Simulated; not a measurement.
[closo-1-(OMe)B7H6]2- (CH₉B₇O²⁻), 18 atoms. Hardware: 4 threads of Intel Xeon Platinum 8259CL on a shared host.

Correlated methods freeze 9 core orbitals. A multiply charged anion in the gas phase is held together partly by the finite basis.

(1) How many basis functions does each of these runs have, and roughly what does it cost? PBE-D4/def2-TZVPD, charge -2 singlet, energy, from earlier orbitals; RPA@PBE/def2-SVPD, charge -2 singlet, energy, from earlier orbitals; MP2/def2-SVPD, charge -2 singlet, energy, from earlier orbitals; PBE0-D4/def2-SVPD, charge -2 singlet, energy, from earlier orbitals; r2SCAN-D4/def2-TZVPD, charge -2 singlet, energy, from earlier orbitals; ωB97M-V/def2-TZVPD, charge -2 singlet, energy, from earlier orbitals; PBE-D4/def2-TZVPD, charge -2 triplet at the geometry of the charge -2 singlet, energy; B97M-V/def2-TZVPD, charge -2 singlet, energy, from earlier orbitals; PBE0-D4/def2-TZVPD, charge -2 singlet, energy, from earlier orbitals; PBE-D4/def2-SVPD, charge -2 singlet, relaxation, 13 steps; HF/STO-3G, charge -2 singlet, energy; ωB97X-V/def2-TZVPD, charge -2 singlet, energy and forces, from earlier orbitals.

## Answers

(1) Other jobs shared the machine, so times can vary by a factor of up to 3. A dash marks memory too small to be measured apart from the calling script's.

```tsv
run	functions	fitting or Cholesky vectors	wall time	peak host memory (GiB)
HF/STO-3G, charge -2 singlet, energy	54	747	0.55 s	–
PBE0-D4/def2-SVPD, charge -2 singlet, energy, from earlier orbitals	255	2043	8 s	0.9
MP2/def2-SVPD, charge -2 singlet, energy, from earlier orbitals	255	2528	10 s	1.1
PBE-D4/def2-TZVPD, charge -2 singlet, energy, from earlier orbitals	417	1972	11 s	–
r2SCAN-D4/def2-TZVPD, charge -2 singlet, energy, from earlier orbitals	417	1972	15 s	–
RPA@PBE/def2-SVPD, charge -2 singlet, energy, from earlier orbitals	255	2528	15 s	1.1
PBE0-D4/def2-TZVPD, charge -2 singlet, energy, from earlier orbitals	417	1972	18 s	1.5
B97M-V/def2-TZVPD, charge -2 singlet, energy, from earlier orbitals	417	1972	30 s	0.89
ωB97M-V/def2-TZVPD, charge -2 singlet, energy, from earlier orbitals	417	1972	46 s	1.9
ωB97X-V/def2-TZVPD, charge -2 singlet, energy and forces, from earlier orbitals	417	1972	49 s	2.9
PBE-D4/def2-SVPD, charge -2 singlet, relaxation, 13 steps	255	2043	60 s	–
PBE-D4/def2-TZVPD, charge -2 triplet at the geometry of the charge -2 singlet, energy	417	2879	3.5 min	2.4
```
